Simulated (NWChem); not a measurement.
```
              SMILES    formula  geometry optimised at
-  -----------------  ---------  ---------------------
A     Fc1cccc2ccoc12     C8H5FO          PBE0/def2-SVP
B   FC(F)[Si@H](F)Cl  CH2ClF3Si          PBE0/def2-SVP
C  C#C[Si](Cl)(Cl)Cl   C2HCl3Si          PBE0/def2-SVP
D   C(/N=C\[SiH3])#N   C2H4N2Si          PBE0/def2-SVP
```

Q: Rank by dipole moment, lowest first, as NWChem gives it at Hartree-Fock/STO-3G. Flexible species stand in one conformer each, which need not be the lowest.

A: A (1.47 D), B (2.28 D), C (3.03 D), D (4.07 D)
